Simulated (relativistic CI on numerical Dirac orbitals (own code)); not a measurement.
## Calculated levels, Sg XXXIX

These numbers are calculated, not measured: Dirac-Coulomb-Breit CI, orbitals from a KLI potential per configuration, model QED, unscaled Slater integrals (own radial code, finite nucleus).

Configuration list (outside the closed core [Kr] 4d10 4f14): 5s²5p⁶, 5s²5p⁵5d, 5s²5p⁵5f, 5s5p⁶5d, 5s²5p⁵5g, 5s5p⁶5f, 5s²5p⁵6s, 5s5p⁶5g, 5p⁶5d², 5p⁵5d³, 5p⁵5d²5f, 5p⁵5d²5g, 5p⁵5d²6s. Double excitations out of closed p, d and f shells are left out; levels of such configurations are missing from the list, as are those of other unlisted configurations, and high levels can miss mixing partners.

| No. | Configuration | Term | J | E (eV) | % | jj configuration (%) |
| --- | --- | --- | --- | --- | --- | --- |
| 1 | 5s²5p⁶ | ¹S | 0 | 0.000 | 100 | closed (100) |
| 2 | 5s²5p⁵5d | ³P° | 0 | 141.240 | 100 | 5p3/2^3 5d3/2 (100) |
| 3 | 5s²5p⁵5d | ³P° | 1 | 145.723 | 68 | 5p3/2^3 5d3/2 (96) |
| 4 | 5s²5p⁵5d | ³F° | 3 | 147.502 | 55 | 5p3/2^3 5d3/2 (100) |
| 5 | 5s²5p⁵5d | ³D° | 2 | 148.584 | 54 | 5p3/2^3 5d3/2 (100) |
| 6 | 5s²5p⁵5d | ³F° | 4 | 174.414 | 100 | 5p3/2^3 5d5/2 (100) |
| 7 | 5s²5p⁵5d | ¹D° | 2 | 176.517 | 47 | 5p3/2^3 5d5/2 (100) |
| 8 | 5s²5p⁵5d | ³D° | 3 | 180.814 | 70 | 5p3/2^3 5d5/2 (100) |
| 9 | 5s²5p⁵5d | ¹P° | 1 | 196.043 | 55 | 5p3/2^3 5d5/2 (95) |
| 10 | 5s²5p⁵5d | ³F° | 2 | 322.584 | 73 | 5p1/2 5p3/2^4 5d3/2 (100) |
| 11 | 5s²5p⁵5d | ¹P° | 1 | 337.290 | 44 | 5p1/2 5p3/2^4 5d3/2 (99) |
| 12 | 5s²5p⁵5d | ³P° | 2 | 353.342 | 46 | 5p1/2 5p3/2^4 5d5/2 (100) |
| 13 | 5s²5p⁵5d | ³F° | 3 | 355.105 | 43 | 5p1/2 5p3/2^4 5d5/2 (100) |
| 14 | 5s²5p⁵5f | ³D | 1 | 360.892 | 97 | 5p3/2^3 5f5/2 (97) |
| 15 | 5s²5p⁵5f | ³D | 2 | 365.434 | 67 | 5p3/2^3 5f5/2 (84) |
| 16 | 5s²5p⁵5f | ³G | 4 | 367.033 | 56 | 5p3/2^3 5f5/2 (100) |
| 17 | 5s²5p⁵5f | ³F | 3 | 369.178 | 55 | 5p3/2^3 5f5/2 (98) |
| 18 | 5s²5p⁵5f | ³G | 5 | 372.697 | 100 | 5p3/2^3 5f7/2 (100) |
| 19 | 5s²5p⁵5f | ¹F | 3 | 374.748 | 49 | 5p3/2^3 5f7/2 (97) |
| 20 | 5s²5p⁵5f | ³F | 4 | 378.175 | 69 | 5p3/2^3 5f7/2 (100) |
| 21 | 5s²5p⁵5f | ¹D | 2 | 381.221 | 64 | 5p3/2^3 5f7/2 (84) |
| 22 | 5s²5p⁵6s | ³P° | 2 | 433.531 | 100 | 5p3/2^3 6s (100) |
| 23 | 5s5p⁶5d | ³D | 1 | 433.703 | 97 | 5s 5d3/2 (97) |
| 24 | 5s5p⁶5d | ³D | 2 | 435.457 | 68 | 5s 5d3/2 (97) |
| 25 | 5s²5p⁵6s | ¹P° | 1 | 435.541 | 66 | 5p3/2^3 6s (100) |
| 26 | 5s5p⁶5d | ³D | 3 | 461.615 | 98 | 5s 5d5/2 (98) |
| 27 | 5s5p⁶5d | ¹D | 2 | 467.545 | 70 | 5s 5d5/2 (98) |
| 28 | 5s²5p⁵5f | ³G | 3 | 543.674 | 73 | 5p1/2 5p3/2^4 5f5/2 (100) |
| 29 | 5s²5p⁵5f | ³F | 2 | 549.240 | 44 | 5p1/2 5p3/2^4 5f5/2 (100) |
| 30 | 5s²5p⁵5g | ³F° | 2 | 549.945 | 99 | 5p3/2^3 5g7/2 (99) |
| 31 | 5s²5p⁵5g | ³F° | 3 | 552.559 | 76 | 5p3/2^3 5g7/2 (51) |
| 32 | 5s²5p⁵5f | ³D | 3 | 552.763 | 53 | 5p1/2 5p3/2^4 5f7/2 (99) |
| 33 | 5s²5p⁵5f | ³G | 4 | 552.906 | 40 | 5p1/2 5p3/2^4 5f7/2 (100) |
| 34 | 5s²5p⁵5g | ³H° | 6 | 553.393 | 100 | 5p3/2^3 5g9/2 (100) |
| 35 | 5s²5p⁵5g | ³H° | 5 | 553.852 | 56 | 5p3/2^3 5g7/2 (100) |
| 36 | 5s²5p⁵5g | ³F° | 4 | 555.830 | 42 | 5p3/2^3 5g9/2 (84) |
| 37 | 5s²5p⁵5g | ¹G° | 4 | 557.047 | 51 | 5p3/2^3 5g7/2 (84) |
| 38 | 5s²5p⁵5g | ³G° | 5 | 558.524 | 69 | 5p3/2^3 5g9/2 (100) |
| 39 | 5s²5p⁵5g | ¹F° | 3 | 559.056 | 59 | 5p3/2^3 5g9/2 (52) |
| 40 | 5s²5p⁵6s | ³P° | 0 | 611.711 | 100 | 5p1/2 5p3/2^4 6s (100) |
| 41 | 5s²5p⁵6s | ³P° | 1 | 612.515 | 66 | 5p1/2 5p3/2^4 6s (100) |
| 42 | 5s5p⁶5f | ³F° | 2 | 654.085 | 99 | 5s 5f5/2 (99) |
| 43 | 5s5p⁶5f | ³F° | 3 | 654.417 | 75 | 5s 5f5/2 (95) |
| 44 | 5s5p⁶5f | ³F° | 4 | 660.264 | 98 | 5s 5f7/2 (98) |
| 45 | 5s5p⁶5f | ¹F° | 3 | 664.267 | 76 | 5s 5f7/2 (96) |

Energies count from the lowest computed level; ° marks odd parity. Filled j subshells are mostly left out of the jj labels.

The mean weight of the leading LS term, summed over parents, in these 45 levels is 71 %, and that of the leading jj configuration (from the same eigenvectors) 95 %, so jj coupling describes them better and the LS labels are nominal.

At this charge energies of transitions that change n are usually good to better than 1 %, and those within a shell (Δn = 0) to a few per cent.

LS names give the leading component of a level, which can be under half, so a name can repeat, a term be missing and a line seem to break the LS rules.

Time and hardware: the calculation behind this took 1 s of wall time on one thread of Intel Xeon 6975P-C (Granite Rapids). The host was shared, so the time is rough.
